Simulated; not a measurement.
Reactions of `BN([SiH3])[SiH2]F`.

Calculated with an electronic-structure code (gas phase, PBE0-D4/def2-TZVP geometries, no zero-point term in ΔE). CBS: MP2 limit from def2 TZ/QZ plus the TZ coupled-cluster correction, frozen cores. This one scheme is used for every species. Double bonds are as drawn, so ΔE can hold a change between cis and trans. DFT in def2-TZVPP. For Se outer-core shells are correlated without core-valence functions, which leaves a few kJ/mol of doubt a bond. Scalar relativity is left out up to krypton. Each species was taken in one conformer, which may not be the lowest.

| reaction | ωB97X-V (kJ/mol) | HF/CBS(def2) (kJ/mol) | CCSD(T)/CBS(def2) (kJ/mol) |
| --- | --- | --- | --- |
| `BN([SiH3])[SiH2]F` + `C=C([SiH3])S` → `BSC(=C)[SiH3]` + `F[SiH2]N[SiH3]` | 12 | 21 | 11 |
| `BN([SiH3])[SiH2]F` + `O[SiH2]S` → `O[SiH2]S[SiH2]F` + `BN[SiH3]` | -11 | -2 | -9 |
| `BN([SiH3])[SiH2]F` + `C/C=N/C` → `C/C=N\[SiH3]` + `BN(C)[SiH2]F` | 28 | 32 | 31 |
| `BN([SiH3])[SiH2]F` + `CCO[SiH2]Cl` → `[SiH3]CO[SiH2]Cl` + `BN(C)[SiH2]F` | 102 | 117 | 106 |
| `BN([SiH3])[SiH2]F` + H₂ → BH₃ + `F[SiH2]N[SiH3]` | 101 | 75 | 106 |
| `BN([SiH3])[SiH2]F` + `CB(N)O` → `BB(N)O` + `CN([SiH3])[SiH2]F` | 232 | 238 | 239 |
| `BN([SiH3])[SiH2]F` + `C=C(N)N` → `NC(N)=C[SiH3]` + `BN[SiH2]F` | 21 | 31 | 25 |
| `BN([SiH3])[SiH2]F` + `C=CN[SiH2]Cl` → `C=CN([SiH3])[SiH2]Cl` + `BN[SiH2]F` | 2 | 14 | 1 |
| `BN([SiH3])[SiH2]F` + `B[SeH]` → `B[Se][SiH2]F` + `BN[SiH3]` | 1 | 6 | 1 |
| `BN([SiH3])[SiH2]F` + `CBS` → `BSBC` + `F[SiH2]N[SiH3]` | 47 | 44 | 47 |

Largest T1 diagnostic: 0.014, for `BSC(=C)[SiH3]`.

Wall times of runs on species here (2 to 14 atoms): PBE0-D4/def2-TZVPP single point (26 runs), 0.05 to 6 s each on 2 to 4 threads, plus one NVIDIA H100 GPU for one of the runs; PBE0-D4/def2-TZVP vibrational analysis (18 runs), 0.15 s to 5.1 min each on 2 to 4 threads, plus one NVIDIA H100 GPU for one of the runs. They ran on various AMD EPYC, Arm Neoverse and Intel Xeon processors (where recorded). Some hosts and some GPUs were shared, so the times are rough. The program was a development build.
